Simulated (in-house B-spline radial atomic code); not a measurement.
**OLYP excitations of Fl2+**

Method: OLYP. Computed with an all-electron radial atomic-structure program (B-spline basis): linear response of the closed shell [Rn] 5f14 6d10 7s2 with the functional's adiabatic kernel; scalar-relativistic (spin-free one-electron X2C), finite nucleus, no spin-orbit coupling, no double excitations, S, P, D and F terms only; shells from n = 5 respond. Only terms of natural parity with L up to 3 were computed.

The configuration is carried over from the isoelectronic series.

Spin-orbit coupling is strong here, so these LS terms don't match observed levels.

Command:
```bash
python run_td.py task.json out
```
Settings (radii: box in bohr, nucleus in fm):
```
Z                        114
electrons                112
configuration            [Rn] 5f14 6d10 7s2
hamiltonian              x2c
method                   optx,lyp
box_radius               29.48
rms_radius               6.10357
intervals                72
```

Time taken, with all properties: 2.2 s on 1 thread of AMD EPYC 9R45 96-Core Processor (Zen 5), with other jobs on the host.

The lowest states, in the order of their Tamm-Dancoff energies; the method's threshold (minus the highest occupied level) is 30.22 eV. Labels give the largest channel, * marks a mixed state, and oscillator strengths are full-response dipole values. Semilocal kernels can invert the small singlet-triplet splittings of Rydberg terms. Energies in eV:

```json
{"state": "7s → 7p 3P", "full response": "13.130", "Tamm-Dancoff": "13.235", "oscillator strength": "-"}
{"state": "7s → 7p 1P", "full response": "14.809", "Tamm-Dancoff": "14.929", "oscillator strength": "0.672"}
{"state": "6d → 7p 3P", "full response": "15.981", "Tamm-Dancoff": "16.019", "oscillator strength": "-"}
{"state": "6d → 7p 3F", "full response": "?", "Tamm-Dancoff": "?", "oscillator strength": "-"}
{"state": "6d → 7p 1F", "full response": "16.500", "Tamm-Dancoff": "16.505", "oscillator strength": "-"}
{"state": "6d → 7p 1P", "full response": "17.733", "Tamm-Dancoff": "18.000", "oscillator strength": "1.78"}
{"state": "7s → 8s 3S", "full response": "20.159", "Tamm-Dancoff": "20.165", "oscillator strength": "-"}
{"state": "7s → 8s 1S", "full response": "20.434", "Tamm-Dancoff": "20.463", "oscillator strength": "-"}
{"state": "7s → 7d 3D", "full response": "22.377", "Tamm-Dancoff": "22.386", "oscillator strength": "-"}
{"state": "7s → 7d 1D", "full response": "22.460", "Tamm-Dancoff": "22.467", "oscillator strength": "-"}
{"state": "6d → 8s 3D", "full response": "?", "Tamm-Dancoff": "?", "oscillator strength": "-"}
{"state": "6d → 8s 1D", "full response": "22.762", "Tamm-Dancoff": "22.770", "oscillator strength": "-"}
{"state": "7s → 8p 3P", "full response": "23.681", "Tamm-Dancoff": "23.693", "oscillator strength": "-"}
{"state": "7s → 8p 1P", "full response": "23.926", "Tamm-Dancoff": "23.959", "oscillator strength": "0.0286"}
{"state": "6d → 7d 3S", "full response": "24.768", "Tamm-Dancoff": "24.786", "oscillator strength": "-"}
{"state": "6d → 7d 3D", "full response": "24.882", "Tamm-Dancoff": "24.887", "oscillator strength": "-"}
{"state": "6d → 7d 1D", "full response": "25.027", "Tamm-Dancoff": "25.036", "oscillator strength": "-"}
{"state": "7s → 6f 3F", "full response": "25.237", "Tamm-Dancoff": "25.255", "oscillator strength": "-"}
{"state": "7s → 6f 1F", "full response": "25.397", "Tamm-Dancoff": "25.403", "oscillator strength": "-"}
```

(1) Where does 6d → 7p 3F lie?

(2) Where does 6d → 8s 3D lie?

(3) How large is the singlet-triplet splitting of 7s → 7p (P terms) in Tamm-Dancoff?

(4) What polarisabilities and dispersion coefficient does the method give?

Answers

(1) At 15.990 eV in full response, 16.034 eV in Tamm-Dancoff.

(2) At 22.621 eV in full response, 22.625 eV in Tamm-Dancoff.

(3) 1.69 eV, from the unrounded values.

(4) Dipole 12.38 bohr³, quadrupole 38.33 bohr⁵, C6 113.9 hartree·bohr⁶ for two such species.
